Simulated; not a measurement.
Basis-set extrapolation for C2H8Si2, SMILES `CC1[SiH2][SiH2]1` (PBE0-D4/def2-TZVP geometry, frozen core). Multiplicity 1, RHF reference.

|  | def2-TZVPP | def2-QZVPP |
| --- | --- | --- |
| HF | -658.253334 | -658.274663 |
| MP2 correlation | -0.597333 | -0.636919 |
| CCSD(T) correlation | -0.681222 | not run |

Energies in hartree. Use E(X) = E(∞) + A·exp(−7.88·√X) for Hartree–Fock and E(X) = E(∞) + B·X^(−2.97) for correlation, with X = 3 and 4, and add CCSD(T) minus MP2 of the smaller set to the MP2 limit.

Problem. What is the CCSD(T) energy at the basis-set limit?

Solution. HF limit: -658.274663 + (-0.021329) × 0.13774 = -658.27760. MP2 limit: -0.636919 + (-0.039586) × 0.74074 = -0.66624. Higher-order term: -0.681222 − (-0.597333) = -0.08389. Total: -659.02773 hartree, 244.6 kJ/mol below CCSD(T)/def2-TZVPP.

Wall-clock times of runs on this molecule (12 atoms): PBE0-D4/def2-TZVPP single point, 3.6 s; CCSD(T)/def2-TZVPP single point, 77 s. They ran on 4 threads of AMD EPYC 7R43. The hosts were shared, so the times are rough. The program was a development build.
